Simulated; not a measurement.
All-electron atom: Pa8+ in [Hg] 6p(1/2: 1, 3/2: 2).

Calculated with a radial shooting solver on a logarithmic mesh with Libxc functionals: Dirac Kohn-Sham, BLYP, spin-unpolarised, spherical densities, finite nucleus; Fermi nuclear charge, rms radius 5.6995 fm.

Energy parts (eV):
part                       energy
total                  -742153.50
kinetic                 902577.66
electron-nucleus      -1900790.12
Hartree                 268753.71
exchange-correlation    -12694.75

Orbitals (lengths in bohr, moments of r in powers of bohr):
orbital	occ.	eigenvalue (eV)	<r^2>
1s1/2	2	-112743.0	0.0002703
2s1/2	2	-21055.67	0.003988
2p1/2	2	-20320.22	0.002751
2p3/2	4	-16694.38	0.003917
3s1/2	2	-5372.797	0.02579
3p1/2	2	-5034.000	0.02317
3p3/2	4	-4201.091	0.02931
3d3/2	4	-3654.701	0.02203
3d5/2	6	-3484.677	0.02366
4s1/2	2	-1435.723	0.1199
4p1/2	2	-1282.762	0.1197
4p3/2	4	-1066.706	0.1476
4d3/2	4	-820.3728	0.1475
4d5/2	6	-780.4931	0.1564
4f5/2	6	-457.1150	0.1514
4f7/2	8	-446.8239	0.1559
5s1/2	2	-395.4790	0.5180
5p1/2	2	-336.3137	0.5632
5p3/2	4	-285.3799	0.6912
5d3/2	4	-197.7634	0.8677
5d5/2	6	-190.0447	0.9190
6s1/2	2	-137.4265	2.187
6p1/2	1	-117.9351	2.545
6p3/2	2	-106.3113	3.050

The highest occupied level is 6p3/2 at -106.31 eV. The density falls to 0.001 e/bohr^3 at r = 2.99 bohr.

Cost: the run behind this took 0.19 s (wall time) on one thread (processor not recorded).
